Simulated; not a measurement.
Species: Cm III. Configuration: [Rn] 5f8.

Calculated with a radial shooting solver on a logarithmic mesh with Libxc functionals: Dirac Kohn-Sham, Slater X-alpha with alpha = 0.858, spin-unpolarised, spherical densities, point nucleus; open shells fill j = l - 1/2 first.

Energy parts (hartree):
total: -31481.9267
kinetic: 39646.6608
electron-nucleus: -82144.6563
Hartree: 11653.0305
exchange: -636.9617

Orbitals (lengths in bohr, moments of r in powers of bohr; r(max) is where P^2 peaks):
[
 {"orbital": "1s1/2", "occ.": "2", "eigenvalue (hartree)": "-4736.580", "<r>": "0.01277", "r(max)": "0.007482", "small-component weight": "1.41e-01"},
 {"orbital": "2s1/2", "occ.": "2", "eigenvalue (hartree)": "-901.3153", "<r>": "0.05275", "r(max)": "0.04534", "small-component weight": "3.36e-02"},
 {"orbital": "2p1/2", "occ.": "2", "eigenvalue (hartree)": "-870.7792", "<r>": "0.04245", "r(max)": "0.03194", "small-component weight": "3.38e-02"},
 {"orbital": "2p3/2", "occ.": "4", "eigenvalue (hartree)": "-695.5555", "<r>": "0.05325", "r(max)": "0.04142", "small-component weight": "2.80e-02"},
 {"orbital": "3s1/2", "occ.": "2", "eigenvalue (hartree)": "-231.4717", "<r>": "0.1376", "r(max)": "0.1282", "small-component weight": "1.16e-02"},
 {"orbital": "3p1/2", "occ.": "2", "eigenvalue (hartree)": "-217.5123", "<r>": "0.1289", "r(max)": "0.1184", "small-component weight": "1.16e-02"},
 {"orbital": "3p3/2", "occ.": "4", "eigenvalue (hartree)": "-176.6098", "<r>": "0.1482", "r(max)": "0.1371", "small-component weight": "9.89e-03"},
 {"orbital": "3d3/2", "occ.": "4", "eigenvalue (hartree)": "-154.8225", "<r>": "0.1274", "r(max)": "0.1049", "small-component weight": "9.79e-03"},
 {"orbital": "3d5/2", "occ.": "6", "eigenvalue (hartree)": "-146.7168", "<r>": "0.1330", "r(max)": "0.1099", "small-component weight": "9.38e-03"},
 {"orbital": "4s1/2", "occ.": "2", "eigenvalue (hartree)": "-60.99866", "<r>": "0.2976", "r(max)": "0.2846", "small-component weight": "4.30e-03"},
 {"orbital": "4p1/2", "occ.": "2", "eigenvalue (hartree)": "-54.60553", "<r>": "0.2950", "r(max)": "0.2800", "small-component weight": "4.20e-03"},
 {"orbital": "4p3/2", "occ.": "4", "eigenvalue (hartree)": "-43.67195", "<r>": "0.3325", "r(max)": "0.3158", "small-component weight": "3.54e-03"},
 {"orbital": "4d3/2", "occ.": "4", "eigenvalue (hartree)": "-33.59061", "<r>": "0.3271", "r(max)": "0.3026", "small-component weight": "3.34e-03"},
 {"orbital": "4d5/2", "occ.": "6", "eigenvalue (hartree)": "-31.60412", "<r>": "0.3381", "r(max)": "0.3127", "small-component weight": "3.18e-03"},
 {"orbital": "4f5/2", "occ.": "6", "eigenvalue (hartree)": "-18.29280", "<r>": "0.3227", "r(max)": "0.2626", "small-component weight": "2.84e-03"},
 {"orbital": "4f7/2", "occ.": "8", "eigenvalue (hartree)": "-17.75283", "<r>": "0.3280", "r(max)": "0.2670", "small-component weight": "2.78e-03"},
 {"orbital": "5s1/2", "occ.": "2", "eigenvalue (hartree)": "-14.22736", "<r>": "0.6106", "r(max)": "0.5833", "small-component weight": "1.45e-03"},
 {"orbital": "5p1/2", "occ.": "2", "eigenvalue (hartree)": "-11.65159", "<r>": "0.6315", "r(max)": "0.5972", "small-component weight": "1.35e-03"},
 {"orbital": "5p3/2", "occ.": "4", "eigenvalue (hartree)": "-8.91008", "<r>": "0.7115", "r(max)": "0.6699", "small-component weight": "1.11e-03"},
 {"orbital": "5d3/2", "occ.": "4", "eigenvalue (hartree)": "-5.14775", "<r>": "0.7853", "r(max)": "0.7148", "small-component weight": "9.05e-04"},
 {"orbital": "5d5/2", "occ.": "6", "eigenvalue (hartree)": "-4.73823", "<r>": "0.8132", "r(max)": "0.7381", "small-component weight": "8.52e-04"},
 {"orbital": "6s1/2", "occ.": "2", "eigenvalue (hartree)": "-2.51615", "<r>": "1.347", "r(max)": "1.231", "small-component weight": "3.51e-04"},
 {"orbital": "6p1/2", "occ.": "2", "eigenvalue (hartree)": "-1.75987", "<r>": "1.501", "r(max)": "1.338", "small-component weight": "2.80e-04"},
 {"orbital": "6p3/2", "occ.": "4", "eigenvalue (hartree)": "-1.32403", "<r>": "1.749", "r(max)": "1.544", "small-component weight": "2.05e-04"},
 {"orbital": "5f5/2", "occ.": "6", "eigenvalue (hartree)": "-0.72764", "<r>": "1.210", "r(max)": "0.9049", "small-component weight": "4.22e-04"},
 {"orbital": "5f7/2", "occ.": "2", "eigenvalue (hartree)": "-0.67592", "<r>": "1.249", "r(max)": "0.9236", "small-component weight": "4.00e-04"}
]

The highest occupied level is 5f7/2 at -18.393 eV. For comparison, the ionisation energy in NIST's Atomic Spectra Database is 20.1 eV (semi-empirical). In exact Kohn-Sham theory the highest level is minus the ionisation energy, but local and semilocal functionals leave it too shallow, through self-interaction and a potential that decays too fast; potentials with the right tail come closer.

Beside tabulated values, note that spin-unpolarised runs miss the spin-polarisation part of the exchange energy of open shells.

The calculation behind this needed 0.19 s on one thread (processor not recorded).
